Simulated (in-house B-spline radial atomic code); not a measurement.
Ionisation energies with and without relativity, with size and susceptibility from the Dirac run. Dirac energy differences include first-order Breit, QED and recoil terms. NIST's values go from ground level to ground level; the uncertainty of those that are theory runs from under 0.1 % in few-electron ions to several per cent in heavy many-electron ones. Computed with a B-spline radial code for spherical atoms: non-relativistic Hartree-Fock and Dirac-Hartree-Fock, averages of the configuration (point nuclei without relativity, finite nuclei with it).

Some pairs differ by more than the removed electron.

```csv
ion,configuration,configuration after,ionisation non-relativistic (eV),ionisation Dirac Breit and QED (eV),tabulated value (eV),tabulated kind,radius at density 0.001 (bohr),diamagnetic susceptibility (10⁻⁶ cm³/mol)
Cr,[Ar] 3d5 4s1,[Ar] 3d5,5.552,5.630,6.76651,measured,4.451,-31.336
Ni,[Ar] 3d8 4s2,[Ar] 3d9,6.115,6.618,7.639878,measured,4.435,-29.496
Zn,[Ar] 3d10 4s2,[Ar] 3d10 4s1,?,?,?,measured,?,?
Br,[Ar] 3d10 4s2 4p5,[Ar] 3d10 4s2 4p4,11.565,11.531,11.81381,measured,4.149,-31.76
Cd,[Kr] 4d10 5s2,[Kr] 4d10 5s1,6.926,7.342,8.99382,measured,4.499,-41.462
Os,[Xe] 4f14 5d6 6s2,[Xe] 4f14 5d6 6s1,?,?,?,measured,?,?
Hg,[Xe] 4f14 5d10 6s2,[Xe] 4f14 5d10 6s1,6.830,8.514,10.4375,measured,4.381,-49.244
Po,[Xe] 4f14 5d10 6s2 6p4,[Xe] 4f14 5d10 6s2 6p3,8.532,8.576,8.41807,measured,4.748,-60.791
Es,[Rn] 5f11 7s2,[Rn] 5f11 7s1,?,?,?,measured,?,?
Fm,[Rn] 5f12 7s2,[Rn] 5f12 7s1,4.413,5.328,6.5,semi-empirical,5.132,-72.842
Db,[Rn] 5f14 6d3 7s2,[Rn] 5f14 6d2 7s2,8.605,5.425,6.8,tabulated theory,4.954,-69.823
```

Question: Fill in the row of Zn.

Answer: ionisation non-relativistic (eV): 7.635; ionisation Dirac Breit and QED (eV): 7.786; tabulated value (eV): 9.394197; radius at density 0.001 (bohr): 4.313; diamagnetic susceptibility (10⁻⁶ cm³/mol): -27.234.

Question: Fill in the row of Os.

Answer: ionisation non-relativistic (eV): 6.294; ionisation Dirac Breit and QED (eV): 7.487; tabulated value (eV): 8.43823; radius at density 0.001 (bohr): 4.68; diamagnetic susceptibility (10⁻⁶ cm³/mol): -53.882.

Question: Fill in the row of Es.

Answer: ionisation non-relativistic (eV): 4.382; ionisation Dirac Breit and QED (eV): 5.260; tabulated value (eV): 6.3684; radius at density 0.001 (bohr): 5.162; diamagnetic susceptibility (10⁻⁶ cm³/mol): -74.216.

Time and hardware: 44 timed runs behind this took 0.05 to 3.4 s of wall time each (median 0.77 s), on one thread (processor not recorded).
